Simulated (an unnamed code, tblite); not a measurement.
Cost and result up the ladder for Cu(IH)(OH) (C3H5CuN2O) (12 atoms). Total charge 0; singlet. Geometry: r2SCAN-D4/def2-SVP.

Cartesian coordinates in Å:
```
Cu 1.151 -0.944 1.549
C 0.133 -0.151 0.241
N -1.221 -0.211 0.057
C -1.650 0.511 -1.042
C -0.531 1.064 -1.589
N 0.525 0.647 -0.799
H -1.822 -0.740 0.677
H -2.694 0.575 -1.340
H -0.404 1.704 -2.459
H 1.497 0.891 -0.948
O 2.034 -1.757 2.856
H 2.983 -1.588 2.797
```

The unnamed code on 4 threads of Intel Xeon Platinum 8223CL on a shared host; xTB runs through tblite. Times are rough, summed over both states, and most runs start from the orbitals of an earlier one. r2SCAN0-D4/def2-TZVP serves as the yardstick here, not as an exact answer. Differences are given only for rows in sets of like size (and for xTB, whose basis is part of the method), since another set adds its own error. The other state is a doublet.

The xTB rows come from tblite. Correlated methods freeze 15 core orbitals. The rows differ in basis, and correlated rows in double-zeta sets carry the largest basis error. In CCSD on the charge 1 doublet the largest single amplitude is 0.38, so its Hartree–Fock determinant may place the open shell otherwise than the density functionals do.

Correlated methods converge slowly with the basis, most of all in double-zeta sets.

Raw xTB energies of ions are shifted by several eV.

| level | functions | wall time | vertical IE (eV) | difference from r2SCAN0-D4/def2-TZVP (eV) | remarks |
| --- | --- | --- | --- | --- | --- |
| GFN1-xTB | 43 | – | 12.58 | 5.19 | – |
| GFN2-xTB | 38 | – | 12.23 | 4.84 | – |
| PBE-D4/def2-TZVP (with forces) | 261 | 8.7 s | 7.32 | -0.07 | – |
| PBE0-D4/def2-TZVP | 261 | 28 s | 7.41 | 0.02 | – |
| r2SCAN0-D4/def2-TZVP | 261 | 38 s | 7.39 | 0.00 | – |
| CCSD(T)/def2-SVP | 140 | 1.7 min | 7.05 | – | test for broken spin undecided (singlet) |
